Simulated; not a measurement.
Reactions of CH₄SSeSi (`S=C[SiH2][SeH]`).

Program: an electronic-structure code. Geometries: PBE0-D4/def2-TZVP. ΔE: electronic, gas phase. CCSD(T)/CBS adds triple-zeta CCSD(T) − MP2 to the extrapolated MP2 energy (def2 sets, frozen cores). This one scheme is used for every species. Functionals use def2-TZVPP. For Se outer-core shells are correlated without core-valence functions, which leaves a few kJ/mol of doubt a bond. Scalar relativity is left out up to krypton. Each species was taken in one conformer, which may not be the lowest. Close contacts that the SMILES don't draw, and that count in the energies: Se···B 2.25 Å in `B[SiH](F)[SeH]`.

```json
{"reaction": "`S=C[SiH2][SeH]` + `CO[SiH2]F` → `F[SiH2]OC[SeH]` + `[SiH3]C=S`", "ωB97M-V (kJ/mol)": "102", "HF/CBS(def2) (kJ/mol)": "111", "CCSD/CBS(def2) (kJ/mol)": "107", "CCSD(T)/CBS(def2) (kJ/mol)": "105"}
{"reaction": "`S=C[SiH2][SeH]` + `CBOC` → `COB(C)[SeH]` + `[SiH3]C=S`", "ωB97M-V (kJ/mol)": "-3", "HF/CBS(def2) (kJ/mol)": "5", "CCSD/CBS(def2) (kJ/mol)": "-3", "CCSD(T)/CBS(def2) (kJ/mol)": "-5"}
{"reaction": "`S=C[SiH2][SeH]` + `C[Se]C` → `C[Se]CC=S` + `[SiH3][SeH]`", "ωB97M-V (kJ/mol)": "5", "HF/CBS(def2) (kJ/mol)": "12", "CCSD/CBS(def2) (kJ/mol)": "7", "CCSD(T)/CBS(def2) (kJ/mol)": "5"}
{"reaction": "`S=C[SiH2][SeH]` + HCl → `Cl[SiH2][SeH]` + `C=S`", "ωB97M-V (kJ/mol)": "-93", "HF/CBS(def2) (kJ/mol)": "-106", "CCSD/CBS(def2) (kJ/mol)": "-93", "CCSD(T)/CBS(def2) (kJ/mol)": "-90"}
{"reaction": "`S=C[SiH2][SeH]` + `CC(C)=N` → `CC(=N)C[SeH]` + `[SiH3]C=S`", "ωB97M-V (kJ/mol)": "111", "HF/CBS(def2) (kJ/mol)": "115", "CCSD/CBS(def2) (kJ/mol)": "113", "CCSD(T)/CBS(def2) (kJ/mol)": "111"}
{"reaction": "`S=C[SiH2][SeH]` + `B[SiH2]F` → `B[SiH](F)[SeH]` + `[SiH3]C=S`", "ωB97M-V (kJ/mol)": "-27", "HF/CBS(def2) (kJ/mol)": "36", "CCSD/CBS(def2) (kJ/mol)": "-10", "CCSD(T)/CBS(def2) (kJ/mol)": "-20"}
{"reaction": "`S=C[SiH2][SeH]` + `C=C(C)O` → `C/C(O)=C\\[SeH]` + `[SiH3]C=S`", "ωB97M-V (kJ/mol)": "114", "HF/CBS(def2) (kJ/mol)": "120", "CCSD/CBS(def2) (kJ/mol)": "117", "CCSD(T)/CBS(def2) (kJ/mol)": "115"}
{"reaction": "`S=C[SiH2][SeH]` + `N[SiH3]` → `[SiH3]N[SiH2][SeH]` + `C=S`", "ωB97M-V (kJ/mol)": "-67", "HF/CBS(def2) (kJ/mol)": "-74", "CCSD/CBS(def2) (kJ/mol)": "-68", "CCSD(T)/CBS(def2) (kJ/mol)": "-66"}
```

Largest T1 diagnostic: 0.016, for `C=S`.

Wall-clock times of runs on species here (2 to 12 atoms): PBE0-D4/def2-TZVPP single point (20 runs), 0.2 to 7 s each; B97M-V/def2-TZVPP single point (14 runs), 0.7 to 18 s each; wB97M-V/def2-TZVPP single point (20 runs), 0.8 to 23 s each; PBE0-D4/def2-TZVP relaxation (20 runs), 0.65 s to 2.6 min each; PBE0-D4/def2-TZVP vibrational analysis (14 runs), 1.5 s to 4.8 min each; CCSD(T)/def2-TZVPP single point (20 runs), 0.25 s to 5.9 min each. They ran on 2 to 4 threads of various Arm Neoverse and Intel Xeon processors (where recorded). Some hosts were shared with other jobs. The program was a development build.
